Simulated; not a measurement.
Isolated molecules relaxed with PBE0-D4/def2-TZVP; ΔE leaves out vibrations. CCSD(T)/CBS is the MP2 limit (def2-TZVPP, def2-QZVPP) plus CCSD(T) − MP2 in def2-TZVPP, frozen cores. DFT in def2-TZVPP. Elements past krypton have def2 core potentials. For Mo outer-core shells are correlated without core-valence functions, which leaves a few kJ/mol of doubt a bond. One conformer a species, not always the lowest.

Consider the redistribution: `[NH]=[Mo](=[NH])([NH2])[F]` + `[CH3][Al]1[CH2][O]1` → `[CH3][Mo](=[NH])(=[NH])[F]` + `[NH2][Al]1[CH2][O]1`.

| level | ΔE (kJ/mol) |
| --- | --- |
| BHLYP-D4 | -5.9 |
| BHLYP | -5.5 |

Question: What does CCSD(T)/CBS give? (An estimate is asked.)

Answer: the program gave: -7.8 kJ/mol. The listed levels differ from it by 1.9, 2.3 kJ/mol.

Largest T1 diagnostic among the species: 0.022, so the coupled-cluster value is less sure than usual.

From BLYP to BHLYP (50 % exact exchange), in def2-TZVPP and without D4, ΔE moves by −11.2 kJ/mol. Leaving LDA and LC-ωPBE aside and taking each functional with its dispersion term where it has one, the values, not all of them listed here, spread over 14.4 kJ/mol, from BHLYP-D4 to PBE-D4. In def2-TZVPP, CCSD(T) changes the Hartree–Fock value by +6.1 kJ/mol (the triples alone add +4.0 kJ/mol) and MP2 changes it by +6.2 kJ/mol.

CCSD(T)/CBS has its own doubt, a few kJ/mol and more with outer-core shells, so smaller differences from it don't rank the levels.

Wall times of runs on species here (8 to 10 atoms): PBE-D4/def2-TZVPP single point (4 runs), 2.1 to 3 s each; PBE0-D4/def2-TZVPP single point (4 runs), 2.3 to 3.2 s each; PBE0-D4/def2-TZVP relaxation (4 runs), 19 to 30 s each; CCSD(T)/def2-TZVPP single point (4 runs), 49 s to 6.2 min each. They ran on 2 to 4 threads of Arm Neoverse V1 or Arm Neoverse V2. The hosts were shared with other jobs. The program was a development build.
